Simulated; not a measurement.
F IV, 6 electrons, occupied as [He] 2s1.75 2p2.25 (fractional occupations, a model configuration).

Method: non-relativistic Kohn-Sham, revTPSS, spin-polarised, spherical densities, point nucleus; open shells are filled with parallel spins first; meta-GGA in the generalised Kohn-Sham scheme; computed with a radial shooting solver on a logarithmic mesh with Libxc functionals.

Energy parts (hartree):
part                      energy
total                  -95.36580
kinetic                 95.21205
electron-nucleus      -213.29822
Hartree                 31.33871
exchange-correlation    -8.61834

Orbitals (lengths in bohr, moments of r in powers of bohr; <r^-3> diverges for s and p1/2):
\begin{tabular}{lrrrr}
orbital & occ. & eigenvalue (hartree) & <r^2> & <r^-3> \\ \hline
1s up & 1 & -27.40806 & 0.04182 & - \\
1s down & 1 & -27.30032 & 0.04142 & - \\
2s up & 1 & -3.47847 & 0.8899 & - \\
2s down & 0.75 & -3.17872 & 0.9468 & - \\
2p up & 2.25 & -2.77303 & 0.8307 & 11.97 \\
2p down & 0 & -2.45258 & 0.9215 & 11.18 \\
\end{tabular}

The highest occupied level is 2p up at -75.458 eV. Summed over all electrons, <r^2> = 3.552 bohr^2, which gives a Langevin (diamagnetic) susceptibility term of -2.81 x 10^-6 cm^3/mol. Virial ratio -V/T = 2.00161. Spin moment in Bohr magnetons: 2.5. The density falls to 0.001 e/bohr^3 at r = 2.24 bohr.

The run behind this took 0.11 s on one thread (processor not recorded).
